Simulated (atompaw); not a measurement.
## Building the PAW (atompaw) potential for americium (Am) (PBE, non-relativistic).

atompaw 4.2.0.5 input, output lines left out:

```
Am 95
GGA-PBE loggrid 2001 logderivrange -6 5 276
7 7 6 5 0 0
7 0 0
7 1 0
6 2 0
5 3 6
0 0 0
c
c
c
c
c
v
v
c
c
c
c
v
v
c
c
c
v
c
v
3
3.00 2.30 2.90 2.65
n
n
y
-1.4
n
y
-1.3
n
custom polynom gramschmidtortho besselshape
4 0.5 vpsmatchnc
2.30
2.15
2.90
3.00
3.00
3.00
1.00
1.00
```

All-electron outer shells of the reference configuration (PBE, non-relativistic, ld1.x):

| shell | level (eV) | outermost node (bohr) | outermost maximum (bohr) |
| --- | --- | --- | --- |
| 5p | -238.34 | 0.41 | 0.70 |
| 5d | -144.19 | 0.41 | 0.75 |
| 6s | -61.18 | 0.84 | 1.45 |
| 6p | -46.00 | 0.88 | 1.58 |
| 5f | -36.34 | 0.40 | 0.90 |
| 6d | -24.05 | 0.99 | 2.03 |
| 7s | -19.86 | 1.86 | 3.31 |
| 7p | -15.88 | 2.08 | 3.75 |

(1) Estimate the cutoffs (Ry, on a coarse ladder) from which the occupation-weighted sum of valence levels, in a spherical-Bessel basis at the reference potential, stays within 10 and 1 mRy of its value at 400 Ry.

(2) What does a ghost test show?

(3) Is the overlap operator S = 1 + Σ q|β⟩⟨β| positive definite (Bessel basis up to 400 Ry)?

(4) Which valence shell sets the plane-wave cutoff?

## Answers

(1) 160 Ry and 260 Ry.

(2) Ghost state, extra bound levels that the all-electron valence spectrum of the same l lacks: s at -78.8 eV. A true bound ghost makes a file unfit for plane-wave use.

(3) Yes: its lowest eigenvalue is 0.06 (s channel).

(4) 5f: its level needs 180 Ry to come within 1 mRy, against 12 Ry for 6p.

Time and hardware: the atompaw run behind this took 1.4 s of wall time on one thread (processor not recorded).
